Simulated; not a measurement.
Reaction (formal exchange of groups at the Si–C bond): `FC[SiH]1CC1` + `[SiH3]Cl` → `Cl[SiH2][SiH]1CC1` + `CF`

Gas-phase electronic energies from the program, PBE0-D4/def2-TZVP geometries. CCSD(T)/CBS is the MP2 limit (def2-TZVPP, def2-QZVPP) plus CCSD(T) − MP2 in def2-TZVPP, frozen cores. This one scheme is used for every species. DFT in def2-TZVPP. B3LYP here is the variant with VWN-RPA as its local correlation; programs differ in this. Each species was taken in one conformer, which may not be the lowest.

`FC[SiH]1CC1`:

Z-matrix (Å, degrees):
```
C
Si 1 1.885
F 1 1.392 2 111.5
H 1 1.095 2 109.6 3 -120.0
H 1 1.095 2 111.6 3 120.7
C 2 1.843 1 119.1 3 90.2
C 2 1.847 1 117.3 3 146.9
H 2 1.478 1 115.4 3 -63.4
H 6 1.085 2 119.2 1 -5.2
H 6 1.085 2 119.3 1 -150.1
H 7 1.085 2 119.3 1 146.4
H 7 1.086 2 119.7 1 1.1
```

`[SiH3]Cl`:

```xyz
5

Si   -0.118    0.048   -0.017
Cl    1.770   -0.714    0.253
H    -0.964   -0.377    1.122
H    -0.661   -0.481   -1.289
H    -0.026    1.525   -0.070
```

`Cl[SiH2][SiH]1CC1`:

```xyz
12

Cl   -0.547   -1.949   -1.893
Si    0.822   -0.402   -1.880
Si    0.521    0.688    0.142
C    -0.136   -0.328    1.554
C    -1.172    0.590    0.905
H     0.546    0.458   -3.059
H     2.175   -0.993   -2.034
H     1.365    1.864    0.459
H    -0.273   -1.394    1.407
H     0.182   -0.072    2.559
H    -1.966    0.106    0.346
H    -1.516    1.433    1.495
```

`CF`:

Cartesian coordinates in Å:
```
C 0.010 0.060 0.006
F -0.220 -1.291 -0.128
H -0.883 0.535 0.417
H 0.237 0.483 -0.975
H 0.856 0.213 0.680
```

```csv
level,ΔE (kJ/mol),difference from CCSD(T)/CBS
B3LYP-D4,-32.7,0.1
ωB97X-V,-29.0,3.8
ωB97M-V,-24.5,8.3
PBE,-36.6,-3.8
PBE0,-35.8,-3.0
B3LYP,-25.5,7.3
HF/def2-TZVPP,-19.7,13.1
MP2/def2-TZVPP,-32.0,0.8
CCSD/def2-TZVPP,-29.5,3.3
CCSD(T)/def2-TZVPP,-32.2,0.6
CCSD(T)/CBS,-32.8,0
```

Largest T1 diagnostic among the species: 0.011.

In def2-TZVPP, CCSD(T) changes the Hartree–Fock value by −12.5 kJ/mol (the triples alone add −2.7 kJ/mol) and MP2 changes it by −12.3 kJ/mol. The D4 term adds −7.1 kJ/mol with B3LYP and −4.2 kJ/mol with PBE0; it sums over pairs of atoms, weighted by their polarisabilities, and B3LYP, whose exchange is more repulsive, gets the larger term.

CCSD(T)/CBS has its own doubt, a few kJ/mol and more with outer-core shells, so smaller differences from it don't rank the levels.

Wall-clock times of runs on species here (5 to 12 atoms): PBE0-D4/def2-TZVPP single point (4 runs), 0.55 to 2.9 s each on 2 to 4 threads; B97M-V/def2-TZVPP single point (2 runs), 2.6 to 3.9 s each on 2 threads; wB97M-V/def2-TZVPP single point (4 runs), 2.5 to 11 s each on 2 to 4 threads; PBE0-D4/def2-TZVP vibrational analysis (2 runs), 7.5 to 13 s each on 2 threads; CCSD(T)/def2-QZVPP single point (2 runs), 16 to 24 s each on 2 threads; CCSD(T)/def2-TZVPP single point (4 runs), 1.5 s to 2.6 min each on 2 to 4 threads. They ran on Arm Neoverse V1 or Intel Xeon 6975P-C (where recorded). Some hosts were shared, and the program was a development build.
